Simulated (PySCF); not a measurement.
CH3AlBrF, singlet, at a GFN2-xTB geometry (such geometries of metal compounds can be far from the true shape); HF/6-31G, IEF-PCM(water) (PySCF).

Starting point, a job that works:

Here is a job for PySCF.
```python
from pyscf import gto, scf, solvent

mol = gto.M(
    atom='''
Al    0.34736365    0.47385183   -0.73721874
F     1.98756591    0.49596814   -0.91870092
Br   -0.40355790   -0.68029317    1.04978400
C    -0.83961951    1.40214747   -2.01233607
H    -1.44988680    2.16601824   -1.52464682
H    -1.53802853    0.71642968   -2.49790942
H    -0.25366174    1.89114137   -2.79371542
''',
    basis='6-31g',
    verbose=4,
)

mf = scf.RHF(mol)
mf = mf.PCM()
mf.with_solvent.method = 'IEF-PCM'
mf.with_solvent.eps = 78.3553
mf.kernel()
```

It converges to -2953.11493 Eh.

Edit:
```diff
 mf.with_solvent.method = 'IEF-PCM'
-mf.with_solvent.eps = 78.3553
+mf.with_solvent.eps = 'water'
 mf.kernel()
```

Predict the outcome of the edited job.

Eps was given the solvent's name. The program stops before any SCF cycle: `TypeError: unsupported operand type(s) for -: 'str' and 'float'`.

Edit:
```diff
 mf = mf.PCM()
-mf.with_solvent.method = 'IEF-PCM'
+mf.with_solvent.method = 'IEFPCM-SMD'
 mf.with_solvent.eps = 78.3553
```

What does the program do after this edit?

The model's name is misspelt. The program stops before any SCF cycle: `RuntimeError: Unknown implicit solvent model: IEFPCM-SMD`.
